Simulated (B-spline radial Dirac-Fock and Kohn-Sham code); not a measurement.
Method: ΔSCF Dirac-Fock with Breit, self-energy and vacuum polarisation, finite nucleus, configuration average. Computed with an atomic code on a B-spline grid. The model has no electron correlation.

**Question.** Identify the element and charge state from the binding energies below (tabulated ground configuration; the least bound level is included).

| level | binding energy (eV) |
| --- | --- |
| 1s | 139407.8 |
| 2p3/2 | 24278.5 |
| 3s | 10904.5 |
| 3p1/2 | 10510.1 |
| 3d3/2 | 8642.1 |
| 3d5/2 | 8389.1 |
| 4p | 4893.8 |

**Answer.** Cf⁶⁷⁺: Z = 98 with 31 electrons, [Ar] 3d10 4s2 4p1. The hydrogen-like estimate √(E/Ry) = 101.2 for the K level lies 3.2 above Z (screening lowers it, relativity raises it); the outermost level, at 4893.8 eV, fixes the charge.

**Question.** Identify the element and charge state from the binding energies below (tabulated ground configuration; the least bound level is included).

```tsv
level	binding energy (eV)
K	22386.5
L1	4341.0
L2	4097.3
M1	1591.8
M2,3	1488.4
```

**Answer.** Tc²⁷⁺: Z = 43 with 16 electrons, [Ne] 3s2 3p4. The hydrogen-like estimate √(E/Ry) = 40.6 for the K level lies 2.4 below Z (screening lowers it, relativity raises it); the outermost level, at 1488.4 eV, fixes the charge.

**Question.** An atom or ion in its tabulated ground configuration has these computed binding energies (the last is its least bound level). Which is it?

```
level  binding energy (eV)
    K              26584.7
   L1               4859.0
   L2               4577.7
   L3               4402.9
   M2               1505.4
   M3               1468.5
 M4,5               1301.4
```

**Answer.** Ag²⁵⁺: Z = 47 with 22 electrons, [Ar] 3d4. The hydrogen-like estimate √(E/Ry) = 44.2 for the K level lies 2.8 below Z (screening lowers it, relativity raises it); the outermost level, at 1301.4 eV, fixes the charge.
